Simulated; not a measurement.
All-electron atom: the radium ion Ra2+ in [Hg] 6p5 6d1 (not the ground configuration). Calculated with a radial shooting solver on a logarithmic mesh with Libxc functionals: non-relativistic Kohn-Sham, BLYP, spin-polarised, spherical densities, point nucleus; open shells are filled with parallel spins first (spin-orbit coupling, left out, can overturn this in heavy ions); relativity is left out, which matters for an element this heavy.

Radial electron density D(r) = 4 pi r^2 rho(r):

```
   r/bohr * D(r) (the largest magnitude, 160, reaches the edge; | marks zero)
  0.00268 |         *
 0.003661 |              *
 0.005001 |                     *
 0.006832 |                             *
  0.00926 |                                    *
  0.01265 |                                      *
  0.01728 |                                     *
  0.02342 |                                   *
    0.032 |                                         *
  0.04371 |                                                    *
  0.05924 |                                                      *
  0.08094 |                                               *
   0.1106 |                                                  *
   0.1511 |                                                   *
   0.2047 |                                    *
   0.2797 |                                    *
   0.3821 |                                  *
   0.5178 |                *
   0.7075 |          *
   0.9665 |       *
     1.31 |   *
    1.789 | *
    2.445 |*
     3.34 *
    4.526 *
    6.184 *
    8.448 *
```

D(r) has 4 maxima, at r = 0.0129, 0.0530, 0.133, 0.326 bohr, and minima at 0.0220, 0.0884, 0.236 bohr, inside which lie 1.91, 11.40, 30.76 electrons.

The run behind this took 0.26 s (wall time) on one thread (processor not recorded).
